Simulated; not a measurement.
`CO[Si](N)(O)O` → `CON` + `O[Si]O`  (silylene formation by 1,1-elimination)

Calculated with an electronic-structure code (gas phase, PBE0-D4/def2-TZVP geometries, no zero-point term in ΔE). CCSD(T)/CBS is the MP2 limit (def2-TZVPP, def2-QZVPP) plus CCSD(T) − MP2 in def2-TZVPP, frozen cores. This one scheme is used for every species. Functionals use def2-TZVPP. One conformer a species, not always the lowest.

`CO[Si](N)(O)O`:

Cartesian coordinates in Å:
```
C 0.912 -0.680 -1.626
O -0.174 0.081 -1.154
Si -0.584 0.214 0.423
N 0.468 1.045 1.464
O -0.696 -1.333 0.954
O -1.971 1.074 0.433
H 0.821 -1.730 -1.332
H 1.865 -0.290 -1.248
H 0.926 -0.620 -2.716
H 0.513 2.049 1.464
H 1.308 0.623 1.819
H -0.894 -1.445 1.885
H -2.495 1.014 -0.366
```

`CON`:

```xyz
8

C     0.306   -0.568   -0.796
O     0.583    0.393    0.192
N    -0.588    0.602    0.963
H    -0.491   -0.232   -1.470
H     0.014   -1.526   -0.354
H     1.232   -0.693   -1.361
H    -0.298    0.422    1.921
H    -0.758    1.602    0.904
```

`O[Si]O`:

Z-matrix (Å, degrees):
```
O
Si 1 1.642
H 1 0.964 2 117.5
O 2 1.663 1 99.4 3 0.0
H 4 0.960 2 116.1 1 180.0
```

```csv
level,ΔE (kcal/mol),difference from CCSD(T)/CBS
PBE-D4,119.1,-11.1
r2SCAN-D4,131.0,0.8
ωB97M-V,126.1,-4.1
PBE,116.1,-14.1
HF/def2-TZVPP,133.1,2.9
MP2/def2-TZVPP,134.4,4.2
CCSD/def2-TZVPP,129.1,-1.1
MP2/def2-QZVPP,135.8,5.6
SCS-MP2/def2-QZVPP,132.1,1.9
HF/CBS(def2),133.7,3.5
CCSD(T)/CBS,130.2,0
```

Largest T1 diagnostic among the species: 0.015.

From PBE to PBE0 (25 % exact exchange), in def2-TZVPP and without D4, ΔE moves by +8.7 kcal/mol. The D4 term adds +4.7 kcal/mol with B3LYP and +2.6 kcal/mol with PBE0; it sums over pairs of atoms, weighted by their polarisabilities, and B3LYP, whose exchange is more repulsive, gets the larger term.

B3LYP here is the variant with VWN-RPA as its local correlation; programs differ in this.

CCSD(T)/CBS has its own doubt, a few kJ/mol and more with outer-core shells, so smaller differences from it don't rank the levels.

Wall-clock times of runs on species here (5 to 13 atoms): PBE-D4/def2-TZVPP single point (3 runs), 0.65 to 1.9 s each on 2 threads, plus one NVIDIA H100 GPU for one of the runs; B97M-V/def2-TZVPP single point (2 runs), 1.8 to 4.5 s each on 2 threads; CCSD(T)/def2-TZVPP single point (3 runs), 3.1 to 3.7 s each on 2 threads, plus one NVIDIA H100 GPU for 2 of the runs; CCSD(T)/def2-QZVPP single point (2 runs), 11 s to 2.1 min each on 2 threads, plus one NVIDIA H100 GPU for one of the runs. The processor was AMD EPYC 7R13 (where recorded). Some hosts and some GPUs were shared, so the times are rough. The program was a development build.
